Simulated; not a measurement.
Rh(C5H4Cl)(CO)2 (C₇H₄ClO₂Rh), relaxed as a singlet with RKS PBE-D4/def2-SVP, starting from the GFN2-xTB geometry. Force threshold 0.03 eV/Å.

In the def2 sets Rh takes a core potential; there is no spin–orbit coupling.

Start:

```xyz
15

Rh    0.675   -0.176   -0.539
C    -0.149    0.736    1.328
Cl    0.610    1.617    2.609
C    -0.485   -0.650    1.405
C    -1.287   -0.930    0.282
C    -1.518    0.296   -0.430
C    -0.870    1.343    0.259
H    -0.246   -1.309    2.223
H    -1.802   -1.860    0.092
H    -2.237    0.421   -1.226
H    -0.963    2.402    0.084
C     0.981   -1.004   -2.161
O     1.202   -1.510   -3.164
C     2.485    0.200   -0.411
O     3.604    0.425   -0.350
```

| step | energy (eV) | largest force component (eV/Å) | SCF passes |
| --- | --- | --- | --- |
| 1 | -26921.4315 | 1.494 | 25 |
| 2 | -26921.6060 | 0.581 | 23 |
| 3 | -26921.6187 | 0.238 | 24 |
| 4 | -26921.6206 | 0.104 | 25 |
| 5 | -26921.6214 | 0.034 | 25 |
| 6 | -26921.6217 | 0.039 | 25 |
| 7 | -26921.6217 | 0.015 | 25 |

Force components are those of the run's own axes.

End:

```tsv
atom	x (Å)	y (Å)	z (Å)
Rh1	0.660	-0.169	-0.520
C2	-0.199	0.752	1.370
Cl3	0.696	1.617	2.572
C4	-0.511	-0.658	1.435
C5	-1.330	-0.934	0.309
C6	-1.566	0.308	-0.411
C7	-0.903	1.366	0.270
H8	-0.162	-1.357	2.202
H9	-1.741	-1.914	0.039
H10	-2.188	0.414	-1.308
H11	-0.900	2.431	0.019
C12	0.952	-1.000	-2.151
O13	1.120	-1.524	-3.175
C14	2.471	0.210	-0.379
O15	3.602	0.458	-0.273
```

By distances, no bond broke or formed. The bond that changes most is Rh1–C2, from 2.24 to 2.27 Å (atoms count from 1).

No frequencies were taken in this run, so the end may be a saddle point.

Run time 22 s (4 threads of Arm Neoverse V1 on a shared host).
